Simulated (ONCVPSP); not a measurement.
# U: one change to an ONCV potential, before and after

ONCVPSP 4.0.1 input, shortened (lines: element, Z, core and valence counts, functional; n l f; lmax; l rc ep ncon nbas qcut; lloc lpopt rc5 dvloc0; l nproj debl; icmod fcfact rcfact), LDA (Perdew-Wang 92), scalar-relativistic:

```
  U 92.00   12    6  -001012      upf
    1    0    2.00
    2    0    2.00
    2    1    6.00
    3    0    2.00
    3    1    6.00
    3    2   10.00
    4    0    2.00
    4    1    6.00
    4    2   10.00
    4    3   14.00
    5    0    2.00
    5    1    6.00
    5    2   10.00
    5    3    2.50
    6    0    2.00
    6    1    6.00
    6    2    1.50
    7    0    2.00
    3
    0    2.65    0.00    4    8    5.50
    1    2.70    0.00    4    9    5.70
    2    1.55    0.00    4    8   12.20
    3    1.25    0.00    4    9    9.30
    4    5    1.05    0.00
    0    2    2.10
    1    2    1.30
    2    3    2.30
    3    3    0.60
    1    0.55    0.00
```

All-electron outer shells of the reference configuration (LDA (PZ), scalar-relativistic, ld1.x):

| shell | level (eV) | outermost node (bohr) | outermost maximum (bohr) |
| --- | --- | --- | --- |
| 5p | -209.37 | 0.41 | 0.71 |
| 5d | -101.09 | 0.43 | 0.80 |
| 6s | -49.47 | 0.78 | 1.34 |
| 6p | -24.40 | 0.88 | 1.59 |
| 5f | -4.96 | 0.44 | 1.05 |
| 7s | -4.59 | 1.74 | 3.42 |
| 6d | -2.86 | 1.07 | 2.35 |

Change: all radii but the core radius scaled by about 1.07 (s 2.84, p 2.90, d 1.66, f 1.34 bohr); local potential polynomial inside 1.12 bohr (lpopt 5, dvloc0 0 Ha).

Cutoffs: the cutoffs (Ha) at which the residual kinetic energy of the hardest occupied pseudo-wave falls to 1 and 0.1 mHa per electron; they do not see the model core or the augmentation charge, which bear on the density cutoff. Errors are all-electron minus pseudo energies relative to the spin-unpolarised reference configuration.

Problem. How do hardness, ghosts and transferability respond?

Solution. The potential gets softer (69 Ha and 211 Ha → 45 Ha and 172 Ha); the bound ghosts move from p, s to f, p, s; the errors of the 4 common tests hardly move. A larger radius leaves more room for a smooth pseudo-wave, so fewer plane waves are needed.

| quantity | base | changed |
| --- | --- | --- |
| cutoff, loose | 69 Ha | 45 Ha |
| cutoff, tight | 211 Ha | 172 Ha |
| loose cutoff by channel | s 8.7 Ha, p 8.4 Ha, d 46 Ha, f 69 Ha | s 8.0 Ha, p 5.6 Ha, d 42 Ha, f 45 Ha |
| bound ghosts | s, p | s, p, f |
| GHOST(+) flags under 300 eV | f at 217.6 eV | none |
| error for 5d10 5f3 6s2 6p6 6d1 7s2, meV [ΔE -0.80 eV] | -17 | -15 |
| error for 5d10 5f3 6s2 6p6 6d1 7s1, meV [ΔE 6.12 eV] | -17 | -15 |
| error for 5d10 5f3 6s2 6p6 6d1 7s0, meV [ΔE 18.46 eV] | -19 | -17 |
| error for 5d10 5f3 6s2 6p6 6d0 7s2, meV [ΔE 4.77 eV] | -24 | -22 |
| rms error of d²Exc/dni dnj with the model core, mHa | 1.18 | 1.37 |

 A true bound ghost makes a file unfit for plane-wave use even where its test errors are small: the radial tests pick states by their node count and pass the ghost by.

Of two timed runs behind this, the shorter took 12 s of wall time and the longer 13 s, on one thread (processor not recorded).
